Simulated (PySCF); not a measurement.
## 29Si chemical shifts

[PySCF: GIAO PBE0/pcSseg-1 shieldings; GFN2-xTB geometry; one computed conformer; in vacuum; rapidly exchanging positions averaged; non-relativistic Hamiltonian]

Shieldings were converted by a linear fit to measured shifts: 29Si: δ = 279.94 − 0.822σ (rms 8.9 ppm, 72 shifts, 25.8 ppm with the 6 outliers that the fit left out vs TMS, solution or neat liquid). Occasional misses reach two or three times the rms, and more in compound classes unlike the fitted ones.

(1) Give the 29Si shifts of `Cc1cn([SiH2]S)cn1`, `C[C@@H](CF)[C@H](O[SiH3])C(=O)O`, `C/N=C/c1ccc([SiH2]C)o1`.

(2) Order these by 29Si shift, lowest first.
A. FCC([SiH3])=C=S
B. C=CO[SiH2]SC=C
C. CC(=O)O[SiH2]O[C@@H](C)CF
D. C=C(C#C[SiH2]C)NC(C)=O
E. CC[Si@@]1(F)COCOCO1

Results:

(1) 
```json
{"compound": "Cc1cn([SiH2]S)cn1", "environment": "silicon bonded to N, S, 2 H", "δ (ppm)": "-27.8"}
{"compound": "C[C@@H](CF)[C@H](O[SiH3])C(=O)O", "environment": "silicon bonded to O, 3 H", "δ (ppm)": "-41.0"}
{"compound": "C/N=C/c1ccc([SiH2]C)o1", "environment": "silicon bonded to 2 C, 2 H", "δ (ppm)": "-55.9"}
```

(2) D (-63.7 ppm, silicon bonded to 2 C, 2 H), A (-54.0 ppm, silicon bonded to C, 3 H), C (-34.9 ppm, silicon bonded to 2 O, 2 H), B (-21.7 ppm, silicon bonded to O, S, 2 H), E (-8.4 ppm, silicon bonded to 2 C, F, O, in a 7-membered ring).

Run times: 8 timed runs behind this (PBE0/pcSseg-1 NMR shielding; inputs of 11 to 21 atoms) took 7.7 s to 2 min of wall time each (median 76 s), on one thread of various AMD EPYC and Arm Neoverse processors. The hosts were shared with other jobs.
